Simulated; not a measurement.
Reaction (cleavage of the B–B bond): `BB1OC1F` + `CN[SiH2]N` → `BN[SiH2]NC` + `FC1BO1`

Calculated with an electronic-structure code (gas phase, PBE0-D4/def2-TZVP geometries, no zero-point term in ΔE). CBS: MP2 limit from def2 TZ/QZ plus the TZ coupled-cluster correction, frozen cores. Functionals use def2-TZVPP. B3LYP here is the variant with VWN-RPA as its local correlation; programs differ in this. One conformer a species, not always the lowest.

`BB1OC1F`:

Cartesian coordinates in Å:
```
B -0.081 -1.481 -0.814
B -0.245 -0.032 -0.061
O -1.116 0.848 0.489
C 0.241 1.257 0.596
F 0.702 1.239 1.868
H -0.110 -1.563 -2.006
H 0.146 -2.476 -0.194
H 0.463 2.208 0.121
```

`CN[SiH2]N`:

```xyz
12

C    -0.526   -0.788    1.685
N    -0.615   -0.355    0.310
Si    0.701    0.149   -0.659
N     0.104    1.209   -1.862
H    -1.389   -0.448    2.265
H     0.365   -0.354    2.144
H    -0.453   -1.878    1.796
H    -1.454   -0.656   -0.162
H     1.416   -0.900   -1.448
H     1.671    0.706    0.331
H     0.534    1.241   -2.771
H    -0.352    2.075   -1.628
```

`BN[SiH2]NC`:

```xyz
14

B     2.363    0.271    0.612
N     1.148    0.952    0.501
Si   -0.028    0.798   -0.787
N    -1.498    0.058   -0.345
C    -1.633   -1.313    0.094
H     2.681   -0.496   -0.252
H     3.068    0.458    1.564
H     0.912    1.581    1.257
H     0.674   -0.008   -1.812
H    -0.403    2.155   -1.260
H    -2.306    0.633   -0.177
H    -0.773   -1.894   -0.250
H    -1.678   -1.414    1.185
H    -2.527   -1.781   -0.330
```

`FC1BO1`:

Cartesian coordinates in Å:
```
F 0.547 0.991 1.288
C 0.538 0.074 0.293
B -0.629 -0.013 -0.659
O -0.588 -0.842 0.390
H 1.496 -0.433 0.241
H -1.364 0.223 -1.553
```

```
             level  ΔE (kJ/mol)  difference from CCSD(T)/CBS
           PBE0-D4       -135.4                          8.0
          B3LYP-D4       -141.1                          2.3
           ωB97X-V       -139.5                          3.9
            B2PLYP       -143.8                         -0.4
               PBE       -130.0                         13.4
            r2SCAN       -133.5                          9.9
     HF/def2-TZVPP       -139.6                          3.8
    MP2/def2-TZVPP       -151.2                         -7.8
SCS-MP2/def2-TZVPP       -149.5                         -6.1
   CCSD/def2-TZVPP       -143.0                          0.4
     HF/def2-QZVPP       -139.7                          3.7
    MP2/def2-QZVPP       -150.2                         -6.8
SCS-MP2/def2-QZVPP       -148.5                         -5.1
      HF/CBS(def2)       -139.8                          3.6
     MP2/CBS(def2)       -149.4                         -6.0
    CCSD/CBS(def2)       -141.2                          2.2
       CCSD(T)/CBS       -143.4                            0
```

Largest T1 diagnostic among the species: 0.016.

From PBE to PBE0 (25 % exact exchange), in def2-TZVPP and without D4, ΔE moves by −3.5 kJ/mol. The D4 term adds −3.3 kJ/mol with B3LYP and −1.9 kJ/mol with PBE0; it sums over pairs of atoms, weighted by their polarisabilities, and B3LYP, whose exchange is more repulsive, gets the larger term. In def2-TZVPP, CCSD(T) changes the Hartree–Fock value by −5.7 kJ/mol (the triples alone add −2.2 kJ/mol) and MP2 changes it by −11.6 kJ/mol.

CCSD(T)/CBS has its own doubt, a few kJ/mol and more with outer-core shells, so smaller differences from it don't rank the levels.

Wall times of runs on species here (6 to 14 atoms): PBE0-D4/def2-TZVPP single point (4 runs), 1.6 to 3.5 s each; B3LYP-D4/def2-TZVPP single point (4 runs), 2.2 to 5.5 s each; wB97X-V/def2-TZVPP single point (4 runs), 5 to 9 s each; PBE0-D4/def2-TZVP relaxation (4 runs), 15 to 66 s each; CCSD(T)/def2-TZVPP single point (4 runs), 26 s to 4.5 min each; PBE0-D4/def2-TZVP vibrational analysis (3 runs), 50 s to 1.8 min each. They ran on 2 to 4 threads of various AMD EPYC and Arm Neoverse processors. The hosts were shared, and the program was a development build.
